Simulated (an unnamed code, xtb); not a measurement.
# Ligand exchange: SiH3Br + C2H4F2 → SiH3(CH3) + CHBrF2

Species: SiH3Br `[SiH3]Br`, singlet; C2H4F2 (1,1-difluoroethane) `CC(F)F`, singlet; SiH3(CH3) (methylsilane), singlet; CHBrF2 (bromodifluoromethane) `FC(F)Br`, singlet. The partners trade Br for CH3: Si–Br and C–CH3 bonds give way to Si–CH3 and C–Br.

Shapes, held fixed at every level: PBE0-D4/def2-TZVP. Programs: unnamed code, xtb 6.7.1. The zero-point and thermal change to 298 K, harmonic and unscaled (PBE0-D4/def2-TZVP), is -5.7 kJ/mol.

```json
{"level": "GFN0-xTB", "kind": "semi-empirical", "ΔH(298 K) (kJ/mol)": "+117.5", "less CCSD(T)/def2-TZVPP": "-10.1", "core time (sum over the molecules)": "–"}
{"level": "HF/def2-TZVPP", "kind": "Hartree–Fock", "ΔH(298 K) (kJ/mol)": "+151.4", "less CCSD(T)/def2-TZVPP": "+23.8", "core time (sum over the molecules)": "–"}
{"level": "SPW92/def2-TZVPP", "kind": "LDA", "ΔH(298 K) (kJ/mol)": "+115.0", "less CCSD(T)/def2-TZVPP": "-12.6", "core time (sum over the molecules)": "9.7 s"}
{"level": "BHLYP-D4/def2-TZVPP", "kind": "global hybrid", "ΔH(298 K) (kJ/mol)": "+136.9", "less CCSD(T)/def2-TZVPP": "+9.3", "core time (sum over the molecules)": "17 s"}
{"level": "wB97M-V/def2-TZVPP", "kind": "range-separated hybrid", "ΔH(298 K) (kJ/mol)": "+127.5", "less CCSD(T)/def2-TZVPP": "-0.1", "core time (sum over the molecules)": "63 s"}
{"level": "wB97X-V/def2-TZVPP", "kind": "range-separated hybrid", "ΔH(298 K) (kJ/mol)": "+128.8", "less CCSD(T)/def2-TZVPP": "+1.2", "core time (sum over the molecules)": "44 s"}
{"level": "CCSD/def2-TZVPP", "kind": "coupled cluster or CI", "ΔH(298 K) (kJ/mol)": "+132.0", "less CCSD(T)/def2-TZVPP": "+4.4", "core time (sum over the molecules)": "–"}
{"level": "CCSD(T)/def2-TZVPP", "kind": "coupled cluster or CI", "ΔH(298 K) (kJ/mol)": "+127.6", "less CCSD(T)/def2-TZVPP": "0.0", "core time (sum over the molecules)": "3.6 min"}
```

The highest level, CCSD(T)/def2-TZVPP, gives ΔH(298 K) = +127.6 kJ/mol; the levels span +115.0 to +151.4. The column of differences is taken from that level and isn't an error. No measured value is set beside it here. Relativity is left out for Br unless named. Correlated rows may include outer-core shells of Br, which these sets cover unevenly. Core time is wall time times threads, on shared x86 and Arm servers, and rough.

Cost, on various AMD EPYC and Arm Neoverse processors (where recorded), for example: wB97X-V/def2-TZVPP single point in the unnamed code (4 runs, 5 to 8 atoms), 2.1 to 7 s each on 2 to 4 threads; wB97M-V/def2-TZVPP single point in the unnamed code (4 runs, 5 to 8 atoms), 2.7 to 9 s each on 2 to 4 threads; PBE0-D4/def2-TZVP vibrational analysis in the unnamed code (4 runs, 5 to 8 atoms), 18 to 87 s each on 2 to 4 threads. The times give a sense of scale, and aren't a controlled comparison. Some hosts were shared, and the unnamed code was a development build.
